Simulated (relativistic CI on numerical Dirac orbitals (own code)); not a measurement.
**Ds⁵⁴⁺: sensitivity of the levels to the model**

Base calculation: Dirac-Coulomb-Breit CI, orbitals from a KLI potential per configuration, a model potential for QED, unscaled Slater integrals.

Configuration list (outside the closed core [Ar] 3d10): 4s²4p⁶4d¹⁰4f¹⁰, 4s²4p⁶4d⁹4f¹¹, 4s²4p⁶4d⁸4f¹², 4s²4p⁶4d¹⁰4f⁹5s, 4s²4p⁵4d¹⁰4f¹¹, 4s²4p⁶4d¹⁰4f⁸5s², 4s²4p⁴4d¹⁰4f¹², 4s4p⁶4d¹⁰4f¹¹, 4s²4p⁵4d⁹4f¹², 4p⁶4d¹⁰4f¹², 4s4p⁶4d⁹4f¹². Levels of other configurations are missing.

Variants: (1) valence Slater integrals scaled by 0.9; (2) configuration mixing switched off; (3) only the first 3 configurations. Shifts of the energy above 4s²4p⁶4d¹⁰4f¹⁰ ⁵I8, in cm⁻¹, for the lowest level and the first level of each name with at least 55 % of one term (blank where a level changes its place among those of its configuration and J or its character, or is not in the variant):

| Level | Base | Δ(1) | Δ(2) | Δ(3) |
| --- | --- | --- | --- | --- |
| 4s²4p⁶4d¹⁰4f¹⁰ ⁵I8 | 0 | 0 | 0 | 0 |
| 4s²4p⁶4d¹⁰4f¹⁰ ⁵I7 | 272260 | +1939 | -172 | -167 |
| 4s²4p⁶4d¹⁰4f¹⁰ ³L9 | 348156 | -6970 | -1524 | -50 |
| 4s²4p⁶4d¹⁰4f¹⁰ ³M10 | 380674 | -10365 | -2548 | -106 |
| 4s²4p⁶4d¹⁰4f¹⁰ ⁵I6 | 571059 | +629 |  | +97 |
| 4s²4p⁶4d¹⁰4f¹⁰ ⁵F2 | 625723 | -4103 | +4939 | +1573 |
| 4s²4p⁶4d¹⁰4f¹⁰ ³M9 | 650822 | -8331 | -2173 | -49 |

At this charge energies of transitions that change n are usually good to better than 1 %, and those within a shell (Δn = 0) to a few per cent.

Ionisation energy from the two ground configurations alone: base 3195.68 eV.

LS names give the leading component of a level, which can be under half, so a name can repeat, a term be missing and a line seem to break the LS rules.

Time and hardware: 4 timed runs behind this took 0.72 to 2.4 s of wall time each, on one thread (processor not recorded).
